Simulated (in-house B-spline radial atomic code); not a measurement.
# Ionising the nobelium ion No⁵¹⁺ with different functionals

Computed with an all-electron radial atomic-structure program (B-spline basis): scalar-relativistic (spin-free X2C) Hamiltonian, Fermi nucleus of rms radius 5.89892 fm, spin-polarised at highest spin, spherical fractional occupations for the functionals. The ionisation energy is the difference of two self-consistent energies, [Kr] 4d10 4f5 → [Kr] 4d10 4f4, without Breit or QED terms; ε is the level of the shell that loses the electron (its least bound occupied spin orbital). There is no spin-orbit coupling in this Hamiltonian.

Hybrids are left out here: with spherical fractional occupations of an open shell their exact exchange keeps a self-interaction that integer-occupation calculations don't have.

| method | rung | ΔSCF (eV) | -ε(4f) (eV) |
| --- | --- | --- | --- |
| LDA exchange-only | LDA | 2834.7 | 2791.8 |
| RPBE | GGA | ? | ? |
| AM05 | GGA | 2837.6 | 2794.6 |
| PBE | GGA | ? | ? |
| PW91 | GGA | 2837.8 | 2794.9 |

(1) What does RPBE give?

(2) What does PBE give?

(3) How do they compare with the NIST value?

Answers

(1) ΔSCF 2837.6 eV, and -ε(4f) = 2794.7 eV.

(2) ΔSCF 2837.6 eV, and -ε(4f) = 2794.7 eV.

(3) NIST lists 2760 eV ± 140 (tabulated theory, ground level to ground level). Errors run from +74.7 to +77.8 eV; all lie within about twice that uncertainty, so the table can't rank the methods.

Time and hardware: 5 timed runs behind this took 0.19 to 0.38 s of wall time each (median 0.19 s), on one thread (processor not recorded).
